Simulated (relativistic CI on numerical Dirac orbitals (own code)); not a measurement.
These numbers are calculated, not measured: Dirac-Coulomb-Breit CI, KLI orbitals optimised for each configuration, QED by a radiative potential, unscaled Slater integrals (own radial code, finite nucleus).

Configuration list (outside the closed core [Ar] 3d10): 4s2.4p6.4d10, 4s2.4p6.4d9.4f, 4s2.4p5.4d10.4f, 4s2.4p6.4d9.5s, 4s.4p6.4d10.4f, 4s2.4p6.4d9.5p, 4s2.4p6.4d9.5d, 4s2.4p5.4d10.5s, 4s2.4p6.4d9.5f, 4s2.4p6.4d9.5g, 4s2.4p5.4d10.5p, 4s2.4p6.4d9.6s, 4s2.4p5.4d10.5d, 4s2.4p6.4d9.6p, 4s.4p6.4d10.5s, 4s2.4p5.4d10.5f, 4s2.4p6.4d9.6d, 4p6.4d10.4f2, 4p6.4d9.4f3, 4p5.4d10.4f3, 4p6.4d9.4f2.5s, 4p6.4d9.4f2.5p, 4p6.4d9.4f2.5d. Double excitations out of closed p, d and f shells are left out; levels of such configurations are missing from the list, as are those of other unlisted configurations, and high levels can miss mixing partners. These lack a partner that the ground configuration has and come out too high: 4s2.4p5.4d10.5s, 4s2.4p6.4d9.5f, 4s2.4p6.4d9.5g, 4s2.4p5.4d10.5p, 4s2.4p6.4d9.6s.

At this charge energies of transitions that change n are usually good to better than 1 %, and those within a shell (Δn = 0) to a few per cent.

Outline of the computed level scheme of Lv LXXI. Lowest level of each configuration: 4s2.4p6.4d10 1S_0 at 0.00 eV; 4s2.4p6.4d9.4f 3P°_0 at 396.43 eV; 4s2.4p5.4d10.4f 3D_1 at 965.37 eV; 4s2.4p6.4d9.5s 3D_3 at 1314.03 eV; 4s2.4p6.4d9.5p 3P°_2 at 1433.82 eV; 4s2.4p5.4d10.5s 3P°_2 at 1871.12 eV; 4s2.4p5.4d10.5p 3P_1 at 1991.89 eV.

Some strong electric-dipole decays among the lowest 45 levels: 4s2.4p5.4d10.5s 1P°_1 → 4s2.4p6.4d10 1S_0 (7.9e+13 s⁻¹); 4s2.4p6.4d9.5p 3D°_1 → 4s2.4p6.4d10 1S_0 (2.8e+13 s⁻¹); 4s2.4p6.4d9.4f 1P°_1 → 4s2.4p6.4d10 1S_0 (1.6e+13 s⁻¹); 4s2.4p6.4d9.5p 1P°_1 → 4s2.4p6.4d9.5s 1D_2 (1.5e+13 s⁻¹); 4s2.4p6.4d9.5p 3F°_4 → 4s2.4p6.4d9.5s 3D_3 (8.5e+12 s⁻¹); 4s2.4p6.4d9.5p 1D°_2 → 4s2.4p6.4d9.5s 1D_2 (6.9e+12 s⁻¹); 4s2.4p6.4d9.5p 1D°_2 → 4s2.4p6.4d9.5s 3D_3 (5.6e+12 s⁻¹); 4s2.4p5.4d10.4f 3G_4 → 4s2.4p6.4d9.4f 3H°_5 (5.0e+12 s⁻¹).

LS names give the leading component of a level, which can be under half, so a name can repeat, a term be missing and a line seem to break the LS rules.

Run time: the calculation behind this took 2.7 s (wall time) on one thread of Intel Xeon 6975P-C (Granite Rapids). The host was shared, so the time is rough.
